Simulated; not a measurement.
Reactions of `C[Si]1(N)C[SiH2]1`.

Isolated molecules relaxed with PBE0-D4/def2-TZVP; ΔE leaves out vibrations. CCSD(T)/CBS is the MP2 limit (def2-TZVPP, def2-QZVPP) plus CCSD(T) − MP2 in def2-TZVPP, frozen cores. This one scheme is used for every species, atoms too. Functionals use def2-TZVPP. Open shells (•) are unrestricted, without spin–orbit coupling. Spin–orbit coupling would lower the free atoms: a little for C, Si. def2 core potentials past Kr. Bonds to Br, In are less sure, by a few kJ/mol each and by 10 to 20 or more in all where they break to atoms, as the def2 sets lack core-valence functions. Scalar relativity is left out up to krypton. Each species was taken in one conformer, which may not be the lowest. Close contacts that the SMILES don't draw, and that count in the energies: H···Si 1.65 Å in `C[Si]1(N)C[SiH2]1`; H···Si 1.62 Å in `C[Si]1(Cl)C[SiH2]1`.

| reaction | PBE-D4 (kJ/mol) | MP2/CBS(def2) (kJ/mol) | PBE0-D4 (kJ/mol) |
| --- | --- | --- | --- |
| `C[Si]1(N)C[SiH2]1` → `[CH2]` (triplet) + `N[SiH]1C[SiH2]1` | 480 | 481 | 467 |
| `C[Si]1(N)C[SiH2]1` → `CC1[SiH2]N1[SiH3]` | 69 | 43 | 63 |
| `C[Si]1(N)C[SiH2]1` + HCl → `C[Si]1(Cl)C[SiH2]1` + NH₃ | -46 | -46 | -44 |
| `C[Si]1(N)C[SiH2]1` → 2 C• + 9 H• + N• + 2 Si• | 5001 | 4966 | 4943 |
| `C[Si]1(N)C[SiH2]1` → `C/C([SiH3])=N\[SiH3]` | 87 | 80 | 91 |
| `C[Si]1(N)C[SiH2]1` → `N=CC[SiH2][SiH3]` | 91 | 103 | 95 |
| `C[Si]1(N)C[SiH2]1` + `[OH][In]([Br])[Br]` → `N[Si]1(O)C[SiH2]1` + `[CH3][In]([Br])[Br]` | -74 | -89 | -83 |
| `C[Si]1(N)C[SiH2]1` → `C=N[SiH](C)[SiH3]` | 42 | 44 | 45 |
| `C[Si]1(N)C[SiH2]1` + `C=NC=N` → `N[SiH]1C[SiH2]1` + `C=NC(C)=N` | 14 | 8 | 11 |
| `C[Si]1(N)C[SiH2]1` → `C[SiH2][SiH2]C=N` | 80 | 90 | 85 |

Question: Give the CCSD(T)/CBS values in the same order. (Estimate.)

Answer: the program gave: 470, 50, -42, 4938, 73, 88, -82, 32, 14, 74 kJ/mol.

Largest T1 diagnostic: 0.014, for `C=NC=N`.

Wall-clock times of runs on species here (2 to 14 atoms): PBE-D4/def2-TZVPP single point (16 runs), 0.25 to 5.5 s each on 2 to 4 threads; CCSD(T)/def2-QZVPP single point (3 runs), 0.95 to 10 s each on 2 threads; PBE0-D4/def2-TZVP relaxation (16 runs), 0.65 to 87 s each on 2 to 4 threads; CCSD(T)/def2-TZVPP single point (16 runs), 0.25 s to 22 min each on 2 to 4 threads. They ran on various AMD EPYC, Arm Neoverse and Intel Xeon processors (where recorded). Some hosts were shared with other jobs. The program was a development build.
